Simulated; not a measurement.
C₂H₆FNSSi, SMILES `N=CC(F)([SiH3])S`, relaxed with RKS PBE-D4/def2-SVP from a rough embedded geometry. The force threshold is 0.03 eV/Å; the program also tests the step.

Total charge 0; spin multiplicity 1.

Start:

```xyz
12

N     1.225    0.100   -2.175
C     0.526   -0.530   -1.298
C     0.348    0.025    0.069
F     0.959    1.243    0.276
Si   -1.440    0.239    0.604
S     1.184   -1.122    1.266
H     1.636    0.920   -1.817
H     0.022   -1.506   -1.493
H    -2.124   -1.065    0.515
H    -2.110    1.215   -0.250
H    -1.526    0.707    2.010
H     1.300   -0.227    2.292
```

```json
{"step": "1", "energy (eV)": "-25063.8668", "largest force (eV/Å)": "2.658", "largest move (Å)": "0.000"}
{"step": "2", "energy (eV)": "-25064.1425", "largest force (eV/Å)": "0.743", "largest move (Å)": "0.194"}
{"step": "3", "energy (eV)": "-25064.1848", "largest force (eV/Å)": "0.624", "largest move (Å)": "0.199"}
{"step": "4", "energy (eV)": "-25064.2128", "largest force (eV/Å)": "0.565", "largest move (Å)": "0.115"}
{"step": "5", "energy (eV)": "-25064.2185", "largest force (eV/Å)": "0.554", "largest move (Å)": "0.111"}
{"step": "6", "energy (eV)": "-25064.2370", "largest force (eV/Å)": "0.131", "largest move (Å)": "0.031"}
{"step": "7", "energy (eV)": "-25064.2380", "largest force (eV/Å)": "0.065", "largest move (Å)": "0.026"}
{"step": "8", "energy (eV)": "-25064.2383", "largest force (eV/Å)": "0.036", "largest move (Å)": "0.016"}
{"step": "9", "energy (eV)": "-25064.2386", "largest force (eV/Å)": "0.014", "largest move (Å)": "0.012"}
```

End:

```xyz
12

N     1.087    0.062   -2.280
C     0.603   -0.537   -1.263
C     0.468    0.059    0.127
F     1.036    1.344    0.126
Si   -1.388    0.265    0.629
S     1.326   -1.061    1.291
H     1.396    1.011   -1.988
H     0.219   -1.575   -1.365
H    -2.096   -1.050    0.489
H    -2.025    1.299   -0.254
H    -1.408    0.722    2.060
H     0.784   -0.537    2.428
```

Run time 34 s (2 threads of an AMD EPYC 7R13 on a shared host); peak host memory 0.25 GiB.
